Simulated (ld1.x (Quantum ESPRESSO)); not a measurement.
# Logarithmic derivatives: Mo, PAW

```json
{"Element": "Mo (Z = 42)", "Generator": "ld1.x (Quantum ESPRESSO) 7.5", "Type": "PAW", "Functional": "PBE", "Relativity": "scalar-relativistic", "Frozen core": "[Kr]", "Valence charge": "6", "Reference configuration": "4d4 5s2 5p0", "Partial waves": "5s (bound): rcut 2.55, rcutus 2.75 bohr; 5s channel at 2.95 Ry: rcut 2.55, rcutus 2.75 bohr; 5p (bound, empty): rcut 3.60, rcutus 4.25 bohr; 5p channel at 0.3 Ry: rcut 3.60, rcutus 4.25 bohr; 4d (bound): rcut 1.25, rcutus 1.60 bohr; 4d channel at 0.15 Ry: rcut 1.25, rcutus 1.60 bohr", "Local potential": "all-electron potential smoothed inside 1.95 bohr (lloc = -2)", "Core correction": "a·sin(br)/r model core inside 1.00 bohr", "Augmentation charge": "PSQ, inside the norm-conserving radii"}
```

The phase is arctan(r·u′/u) with u = r·R(r), unwrapped; energies in Ry, scanned from -2 to 5 Ry. A pole is an energy at which the radial function vanishes at the test radius. The pseudo phase is shifted by a multiple of π to meet the all-electron one at the reference energy, and phase errors are pseudo minus all-electron; the curves can meet again beyond the range given. Levels narrower than the energy grid can be missing from the lists of poles.

```csv
channel,radius (bohr),reference energy (Ry),"poles, all-electron","poles, pseudo",unbroken range about the reference energy with phases within 0.05 rad,phase error 1 Ry above the reference energy (rad)
s,4.62,-0.36,"-0.13, 2.21","-0.13, 2.21",the whole range,-0.002
p,4.62,-0.11,"0.36, 2.83","0.36, 1.91, 3.56",below 1.1,-0.005
d,4.62,-0.42,"-0.39, 1.31, 4.03","-0.39, 1.31, 4.03",the whole range,-0.000
```

Phases in the d channel:

| E (Ry) | all-electron | pseudo |
| --- | --- | --- |
| -2.00 | 1.418 | 1.418 |
| -1.76 | 1.408 | 1.408 |
| -1.52 | 1.395 | 1.395 |
| -1.28 | 1.379 | 1.379 |
| -1.04 | 1.357 | 1.357 |
| -0.80 | 1.321 | 1.321 |
| -0.56 | 1.227 | 1.227 |
| -0.32 | -1.758 | -1.758 |
| -0.08 | -1.919 | -1.919 |
| 0.16 | -2.142 | -2.142 |
| 0.40 | -2.964 | -2.964 |
| 0.64 | -4.200 | -4.200 |
| 0.88 | -4.527 | -4.527 |
| 1.12 | -4.652 | -4.652 |
| 1.36 | -4.726 | -4.726 |
| 1.60 | -4.787 | -4.787 |
| 1.84 | -4.855 | -4.855 |
| 2.08 | -4.961 | -4.961 |
| 2.32 | -5.235 | -5.236 |
| 2.56 | -6.564 | -6.570 |
| 2.80 | -7.470 | -7.471 |
| 3.04 | -7.663 | -7.664 |
| 3.28 | -7.744 | -7.744 |
| 3.52 | -7.791 | -7.791 |
| 3.76 | -7.824 | -7.824 |
| 4.00 | -7.851 | -7.851 |
| 4.24 | -7.875 | -7.875 |
| 4.48 | -7.900 | -7.900 |
| 4.72 | -7.927 | -7.927 |
| 4.96 | -7.964 | -7.964 |

Time and hardware: the run behind this took 1.7 s on one thread (processor not recorded).
